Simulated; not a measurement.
Consider the formal exchange of groups at a C–C bond: `CCSC` + `CCB(C)O` → `CCB(O)CC` + `CSC`.

Computed with an electronic-structure code on PBE0-D4/def2-TZVP structures; ΔE is electronic, products minus reactants. CBS: MP2 limit from def2 TZ/QZ plus the TZ coupled-cluster correction, frozen cores. DFT in def2-TZVPP. Each species was taken in one conformer, which may not be the lowest.

`CCSC`:

Cartesian coordinates in Å:
```
C -0.204 1.399 -0.588
C -1.003 0.119 -0.441
S -0.746 -0.761 1.114
C 0.946 -1.326 0.899
H 0.870 1.203 -0.585
H -0.445 1.895 -1.532
H -0.422 2.088 0.230
H -0.804 -0.570 -1.267
H -2.075 0.332 -0.457
H 1.045 -1.935 -0.002
H 1.655 -0.498 0.864
H 1.183 -1.946 1.764
```

`CCB(C)O`:

Cartesian coordinates in Å:
```
C 0.896 0.555 -1.643
C 0.017 -0.349 -0.788
B -0.220 0.100 0.708
C -1.013 -0.792 1.728
O 0.277 1.280 1.174
H 0.479 1.564 -1.726
H 1.008 0.179 -2.662
H 1.905 0.647 -1.227
H -0.971 -0.462 -1.254
H 0.420 -1.370 -0.776
H -1.355 -0.232 2.600
H -0.353 -1.589 2.092
H -1.867 -1.295 1.267
H 0.776 1.762 0.507
```

`CCB(O)CC`:

Z-matrix (Å, degrees):
```
C
C 1 1.525
H 1 1.093 2 111.7
H 1 1.093 2 111.7 3 -120.2
H 1 1.093 2 111.4 3 119.8
B 2 1.573 1 116.8 3 174.0
H 2 1.095 1 110.8 3 -59.2
H 2 1.102 1 108.8 3 55.6
C 6 1.581 2 123.9 1 -33.2
O 6 1.365 2 116.0 1 147.0
C 9 1.534 6 111.1 2 91.5
H 9 1.098 6 110.6 2 -147.3
H 9 1.095 6 110.8 2 -29.8
H 10 0.961 6 113.0 2 176.2
H 11 1.094 9 111.5 6 59.2
H 11 1.093 9 111.5 6 179.3
H 11 1.092 9 111.4 6 -60.6
```

`CSC`:

Cartesian coordinates in Å:
```
C 0.775 0.583 -0.967
S 0.972 -0.175 0.648
C -0.741 -0.589 0.990
H 0.364 -0.126 -1.689
H 1.766 0.889 -1.303
H 0.134 1.466 -0.914
H -1.136 -1.285 0.247
H -0.768 -1.069 1.968
H -1.365 0.307 1.022
```

```json
{"level": "BLYP", "ΔE (eV)": "0.20"}
{"level": "CCSD/def2-SVP", "ΔE (eV)": "0.19"}
```

Problem. What does CCSD(T)/CBS give? (An estimate is asked.)

Solution. The program gave: +0.20 eV. The listed levels differ from it by 0.00, -0.01 eV.

Largest T1 diagnostic among the species: 0.011.

Leaving LDA and LC-ωPBE aside and taking each functional with its dispersion term where it has one, the values, not all of them listed here, spread over 0.03 eV, from BHLYP-D4 to r2SCAN-D4. LDA lies +0.05 eV from PBE without D4.

CCSD(T)/CBS has its own doubt, a few kJ/mol and more with outer-core shells, so smaller differences from it don't rank the levels.

Wall times of runs on species here (9 to 17 atoms): LC-wPBE/def2-TZVPP single point (2 runs), 2 to 2.2 s each on 4 to 8 threads; BHLYP-D4/def2-TZVPP single point (4 runs), 2 to 3.1 s each on 2 to 8 threads; r2SCAN-D4/def2-TZVPP single point (4 runs), 3 to 5.5 s each on 2 to 8 threads; CCSD(T)/def2-SVP single point (4 runs), 1.6 to 8 s each on 2 to 8 threads; PBE0-D4/def2-TZVP vibrational analysis (3 runs), 67 s to 3.1 min each on 2 to 4 threads; CCSD(T)/def2-TZVPP single point (4 runs), 27 s to 7.4 min each on 2 to 8 threads. They ran on various Arm Neoverse and Intel Xeon processors (where recorded). Some hosts were shared, and the program was a development build.
